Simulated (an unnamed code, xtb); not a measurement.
**Isomers of CH9AlGaNO in order of energy**

5 gas-phase structures of CH9AlGaNO, found in a search over its isomers (lower ones may exist). Each was relaxed with GFN2-xTB; where two conformers were screened, the lower at r2SCAN-D4/def2-SVP//GFN2-xTB is listed:

A. `[CH3][AlH][O][GaH2-][NH3+]`, a singlet
B. a singlet given by its coordinates
C. `[CH3][GaH][O][AlH2-][NH3+]`, a singlet
D. `C[NH2+][GaH2-][O][AlH2]`, a singlet
E. a singlet given by its coordinates

B (Å):

```yaml
atoms:
  - { symbol: C, position_ang: [0.0396, -1.6193, -2.8667] }
  - { symbol: Al, position_ang: [0.1450, 0.1315, -1.9386] }
  - { symbol: Ga, position_ang: [-1.7514, 0.7179, 0.1211] }
  - { symbol: N, position_ang: [0.0712, -0.0910, 0.0493] }
  - { symbol: O, position_ang: [-1.4814, 0.9322, -1.8168] }
  - { symbol: H, position_ang: [-0.3286, -2.4616, -2.2713] }
  - { symbol: H, position_ang: [-0.5868, -1.5876, -3.7648] }
  - { symbol: H, position_ang: [1.0392, -1.8961, -3.2107] }
  - { symbol: H, position_ang: [1.1361, 1.3035, -2.1077] }
  - { symbol: H, position_ang: [0.7887, 0.4955, 0.4806] }
  - { symbol: H, position_ang: [0.2096, -1.0234, 0.4392] }
  - { symbol: H, position_ang: [-2.8813, -0.3088, 0.3371] }
  - { symbol: H, position_ang: [-1.7896, 2.1150, 0.7731] }
  - { symbol: H, position_ang: [-2.0388, 1.3247, -2.4903] }
```

Close contacts (Å): C1–Al2 1.98, Al2–N4 2.00, Al2–O5 1.82, Ga3–N4 2.00, Ga3–O5 1.97, C1–H6 1.10, C1–H7 1.10, C1–H8 1.09, Al2–H9 1.54, Ga3–H12 1.54, Ga3–H13 1.54, N4–H10 1.02, N4–H11 1.02, O5–H14 0.96.

E (Å):

```yaml
atoms:
  - { symbol: C, position_ang: [-0.5903, -1.9158, -0.1578] }
  - { symbol: Al, position_ang: [-0.1902, -2.1884, -3.0039] }
  - { symbol: Ga, position_ang: [-0.6747, 0.3929, -1.9060] }
  - { symbol: N, position_ang: [-1.1942, -1.4901, -1.4343] }
  - { symbol: O, position_ang: [0.4322, -0.5279, -3.2943] }
  - { symbol: H, position_ang: [-0.7607, -2.9800, 0.0279] }
  - { symbol: H, position_ang: [0.4895, -1.7498, -0.2212] }
  - { symbol: H, position_ang: [-0.9809, -1.3341, 0.6864] }
  - { symbol: H, position_ang: [-2.1912, -1.7050, -1.4131] }
  - { symbol: H, position_ang: [-1.2122, -2.5267, -4.1149] }
  - { symbol: H, position_ang: [0.9806, -3.0617, -2.5017] }
  - { symbol: H, position_ang: [-1.7343, 1.2390, -2.6473] }
  - { symbol: H, position_ang: [0.2871, 0.9915, -0.8528] }
  - { symbol: H, position_ang: [1.0758, -0.1832, -3.9167] }
```

Close contacts (Å): C1–N4 1.47, Al2–N4 1.99, Al2–O5 1.80, Ga3–N4 2.01, Ga3–O5 2.00, C1–H6 1.09, C1–H7 1.09, C1–H8 1.10, Al2–H10 1.55, Al2–H11 1.54, Ga3–H12 1.55, Ga3–H13 1.55, N4–H9 1.02, O5–H14 0.96.

Which do you expect lowest at r2SCAN-D4/def2-SVP//GFN2-xTB, and how would the others follow?

Calculated order at r2SCAN-D4/def2-SVP//GFN2-xTB: B (0.0), E (18.3), C (20.6), A (22.1), D (37.9) kcal/mol.

Energies above the lowest of each column, in kcal/mol; the last columns are at r2SCAN-D4/def2-SVP geometries and were run for some of them only (a dash: not run or not comparable):

```
structure  GFN2-xTB  HF/STO-3G  r2SCAN-D4/def2-SVP//GFN2-xTB  r2SCAN-D4/def2-SVP  CCSD(T)/def2-SVP + ΔMP2/def2-TZVPP
        B       9.0        0.0                           0.0                 0.0                                 0.0
        E       0.0       21.3                          18.3                18.5                                19.4
        C       7.2       71.9                          20.6                   –                                   –
        A      12.9       70.9                          22.1                   –                                   –
        D       0.9       86.0                          37.9                   –                                   –
```

CCSD(T)/def2-SVP + ΔMP2/def2-TZVPP puts B lowest of those it was run on; GFN2-xTB picks E. Some further structures that were screened fall inside this span and aren't listed. Flexible structures stand in one conformer each, not always the lowest. Frequencies (r2SCAN-D4/def2-SVP) were run for B, E alone. The ΔMP2 step shifts differences by up to 3.1 kcal/mol, which makes them less sure. ΔMP2 is the change of the MP2 energy from the smaller to the larger basis.

Over these structures GFN2-xTB departs from r2SCAN-D4/def2-SVP//GFN2-xTB by 11.1 kcal/mol on average once a common shift is removed. The r2SCAN-D4/def2-SVP//GFN2-xTB energy: about 4.8 s on a shared host (unnamed code, xtb 6.7.1).

Hardware for the timed runs behind this: 2 threads of Intel Xeon at 2.5 GHz (Skylake/Cascade Lake). The machines were shared with other jobs. The unnamed code was a development build.
